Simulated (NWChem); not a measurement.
System: CH₆BFO; SMILES of its parts BF.CO

The following NWChem deck was run.

```
start job
memory heap 200 mb stack 900 mb global 1100 mb
geometry units angstroms
  B     -0.605736    -0.950080    -0.243832
  H     -0.539256    -0.823177    -1.462980
  H     -1.685526    -1.273287     0.230654
  F      0.504227    -1.506438     0.331335
  C      0.589678     1.408543    -0.168793
  O     -0.522489     0.647583     0.296941
  H      0.538055     1.554944    -1.258316
  H      1.479727     0.819230     0.077628
  H      0.622851     2.372417     0.357423
  H     -1.361434     1.079758     0.090917
end
basis spherical
  * library 3-21g
end
dft
  xc hfexch
  iterations 150
end
driver
  maxiter 120
end
task dft optimize
task dft freq
```

NWChem printed, in part:

```
             Northwest Computational Chemistry Package (NWChem) 7.3.0
             --------------------------------------------------------

 C1  symmetry detected

                             Geometry "geometry" -> ""
                             -------------------------

 Output coordinates in angstroms (scale by  1.889725989 to convert to a.u.)

  No.       Tag          Charge          X              Y              Z
 ---- ---------------- ---------- -------------- -------------- --------------
    1 B                    5.0000    -0.60866049    -0.91008213    -0.30532326
    2 H                    1.0000    -0.62078751    -0.69616806    -1.51401657
    3 H                    1.0000    -1.65239086    -1.28379700     0.21092309
    4 F                    9.0000     0.54199299    -1.48737099     0.15846904
    5 C                    6.0000     0.56069018     1.45669973    -0.13588128
    6 O                    8.0000    -0.51064477     0.64647397     0.34230210
    7 H                    1.0000     0.43865113     1.67894357    -1.20680271
    8 H                    1.0000     1.47153131     0.86617680     0.01194104
    9 H                    1.0000     0.61542910     2.38134590     0.45495705
   10 H                    1.0000    -1.36605046     1.07825819     0.22026391

 Effective nuclear repulsion energy (a.u.)     127.4862290712

                                Z-matrix (autoz)
                                --------

 Units are Angstrom for bonds and degrees for angles

      Type          Name      I     J     K     L     M      Value
      ----------- --------  ----- ----- ----- ----- ----- ----------
    1 Stretch                  1     2                       1.22754
    2 Stretch                  1     3                       1.22293
    3 Stretch                  1     4                       1.36835
    4 Stretch                  1     6                       1.68875
    5 Stretch                  5     6                       1.42579
    6 Stretch                  5     7                       1.10053
    7 Stretch                  5     8                       1.09554
    8 Stretch                  5     9                       1.09866
    9 Stretch                  6    10                       0.96595
   10 Bend                     1     6     5               116.02568
   11 Bend                     1     6    10               108.18978
   12 Bend                     2     1     3               117.41822
   13 Bend                     2     1     4               114.55508
   14 Bend                     2     1     6               102.56565
   15 Bend                     3     1     4               116.46707
   16 Bend                     3     1     6                99.74808
   17 Bend                     4     1     6               102.12663
   18 Bend                     5     6    10               111.65513
   19 Bend                     6     5     7               110.96467
   20 Bend                     6     5     8               105.85220
   21 Bend                     6     5     9               109.59279
   22 Bend                     7     5     8               109.41152
   23 Bend                     7     5     9               111.03147
   24 Bend                     8     5     9               109.85638
   25 Torsion                  1     6     5     7          65.31271
   26 Torsion                  1     6     5     8         -53.29316
   27 Torsion                  1     6     5     9        -171.70881
   28 Torsion                  2     1     6     5         -53.85739
   29 Torsion                  2     1     6    10          72.49192
   30 Torsion                  3     1     6     5        -174.98776
   31 Torsion                  3     1     6    10         -48.63845
   32 Torsion                  4     1     6     5          65.04881
   33 Torsion                  4     1     6    10        -168.60189
   34 Torsion                  7     5     6    10         -59.27328
   35 Torsion                  8     5     6    10        -177.87915
   36 Torsion                  9     5     6    10          63.70521

  xc_inp: hfexch multiplicative factor not found.

                           NWChem Geometry Optimization
                           ----------------------------

 maximum gradient threshold         (gmax) =   0.000450
 rms gradient threshold             (grms) =   0.000300
 maximum cartesian step threshold   (xmax) =   0.001800
 rms cartesian step threshold       (xrms) =   0.001200
 fixed trust radius                (trust) =   0.300000
 source of zmatrix                         =   autoz

          -------------------
          Energy Minimization
          -------------------

 Using diagonal initial Hessian
 Scaling for Hessian diagonals: bonds = 1.00  angles = 0.25  torsions = 0.10

          --------
          Step   0

                                 NWChem DFT Module
                                 -----------------

 Summary of "ao basis" -> "ao basis" (spherical)
 ------------------------------------------------------------------------------
       Tag                 Description            Shells   Functions and Types
 ---------------- ------------------------------  ------  ---------------------
 B                           3-21g                   5        9   3s2p
 H                           3-21g                   2        2   2s
 F                           3-21g                   5        9   3s2p
 C                           3-21g                   5        9   3s2p
 O                           3-21g                   5        9   3s2p

[...]

      ----------------------
      Optimization converged
      ----------------------

  Step       Energy      Delta E   Gmax     Grms     Xrms     Xmax
  ---- ---------------- -------- -------- -------- -------- --------
@   24    -239.08429658  3.1D-09  0.00000  0.00000  0.00054  0.00136
                                     ok       ok       ok       ok

                                Z-matrix (autoz)
                                --------

 Units are Angstrom for bonds and degrees for angles

[...]

 Rotational Constants
 --------------------
 A=   0.467926 cm-1  (  0.673227 K)
 B=   0.175370 cm-1  (  0.252313 K)
 C=   0.138539 cm-1  (  0.199322 K)

 Temperature                      =   298.15K
 frequency scaling parameter      =   1.0000

 Zero-Point correction to Energy  =   52.810 kcal/mol  (  0.084158 au)
 Thermal correction to Energy     =   56.427 kcal/mol  (  0.089923 au)
 Thermal correction to Enthalpy   =   57.020 kcal/mol  (  0.090867 au)

 Total Entropy                    =   74.374 cal/mol-K
   - Translational                =   38.373 cal/mol-K (mol. weight =  64.0496)
   - Rotational                   =   24.455 cal/mol-K (symmetry #  =        1)
   - Vibrational                  =   11.547 cal/mol-K

 Cv (constant volume heat capacity) =   17.735 cal/mol-K
   - Translational                  =    2.979 cal/mol-K
   - Rotational                     =    2.979 cal/mol-K
   - Vibrational                    =   11.776 cal/mol-K

[normal modes left out]

 ----------------------------------------------------------------------------
 Normal Eigenvalue ||           Projected Infra Red Intensities
  Mode   [cm**-1]  || [atomic units] [(debye/angs)**2] [(KM/mol)] [arbitrary]
 ------ ---------- || -------------- ----------------- ---------- -----------
    1       -0.000 ||    0.000471           0.011         0.459       0.069
    2       -0.000 ||    0.006153           0.142         5.998       0.901
    3        0.000 ||    0.009502           0.219         9.263       1.391
    4        0.000 ||    0.005395           0.124         5.259       0.790
    5        0.000 ||    0.000201           0.005         0.195       0.029
    6        0.000 ||    0.005548           0.128         5.409       0.812
    7       79.357 ||    0.002602           0.060         2.536       0.381
    8      132.866 ||    0.031953           0.737        31.150       4.678
    9      246.153 ||    0.005789           0.134         5.643       0.847
   10      317.558 ||    0.155253           3.582       151.348      22.729
   11      499.339 ||    0.028332           0.654        27.620       4.148
   12      544.270 ||    0.101394           2.339        98.844      14.844
   13      959.649 ||    0.047577           1.098        46.380       6.965
   14     1042.313 ||    0.121092           2.794       118.046      17.728
   15     1107.650 ||    0.080570           1.859        78.543      11.795
   16     1155.152 ||    0.031586           0.729        30.792       4.624
   17     1204.443 ||    0.198234           4.573       193.248      29.021
   18     1267.900 ||    0.010740           0.248        10.470       1.572
   19     1308.083 ||    0.154794           3.571       150.901      22.662
   20     1424.186 ||    0.151086           3.486       147.286      22.119
   21     1488.811 ||    0.111152           2.564       108.356      16.272
   22     1608.960 ||    0.007198           0.166         7.017       1.054
   23     1667.616 ||    0.007994           0.184         7.793       1.170
   24     1689.707 ||    0.012439           0.287        12.126       1.821
   25     2641.657 ||    0.216303           4.990       210.863      31.666
   26     2678.994 ||    0.362718           8.368       353.595      53.101
   27     3242.364 ||    0.025279           0.583        24.643       3.701
   28     3319.452 ||    0.024854           0.573        24.229       3.639
   29     3389.044 ||    0.000350           0.008         0.341       0.051
   30     3943.011 ||    0.132642           3.060       129.306      19.419
 ----------------------------------------------------------------------------
```

Level: Hartree-Fock/3-21G.
